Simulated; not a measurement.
The first iterations of a band of C2H8N2Si (13 atoms, charge 0, multiplicity 1).

Theory: RKS PBE0/def2-SVP.

```json
{"movable images": "5", "climbing image": "yes", "spring": "5.0 eV/Å²", "optimiser": "quadratic models (default)", "start path": "straight line", "force threshold": "0.05 eV/Å", "iteration limit": "60", "end points": "relaxed"}
```

Image 0:

```xyz
13
Properties=species:S:1:pos:R:3
C -1.154 1.315 0.144
Si 0.223 0.059 0.052
N 1.623 0.701 0.807
C -0.210 -1.725 -0.197
N 0.497 -0.973 -1.272
H -1.438 1.516 1.189
H -0.854 2.271 -0.313
H -2.046 0.942 -0.381
H 2.492 0.179 0.799
H 1.557 1.323 1.603
H -1.268 -1.985 -0.381
H 0.344 -2.584 0.215
H 0.254 -1.073 -2.250
```

Image 6:

```xyz
13
Properties=species:S:1:pos:R:3
C -0.831 1.485 -0.151
Si -0.029 -0.116 0.423
N 1.243 0.356 1.461
C -0.387 -1.763 0.096
N 0.178 -1.203 -1.179
H -1.376 1.959 0.681
H -0.092 2.215 -0.521
H -1.556 1.289 -0.955
H 1.792 -0.337 1.953
H 1.551 1.308 1.612
H -1.109 -2.576 0.083
H 1.067 -1.597 -1.496
H -0.430 -1.056 -1.993
```

| iteration | highest image above the first end (eV) | largest band force component (eV/Å) |
| --- | --- | --- |
| 1 | 4.095 | 7.523 |
| 2 | 3.005 | 2.751 |
| 3 | 2.489 | 1.534 |
| 4 | 2.369 | 0.587 |

**Question.** Does the band converge within its limit, and where does its top end?

**Answer.** The run converged. It ended after 14 iterations with the highest image 2.673 eV above the first end. Neighbouring images differ by up to 1.6 eV, so the band resolves the path poorly. Another band between the same ends (5 images) ends at a top of the same energy, where a vibrational analysis finds 1 clearly imaginary mode. The orbitals stay closed-shell, which can raise the energy where a bond breaks towards radicals; this wasn't checked here.

Run time: 2 min on 2 threads of Intel(R) Xeon(R) 6975P-C (Granite Rapids), with other jobs on the host, peak memory 0.28 GiB.
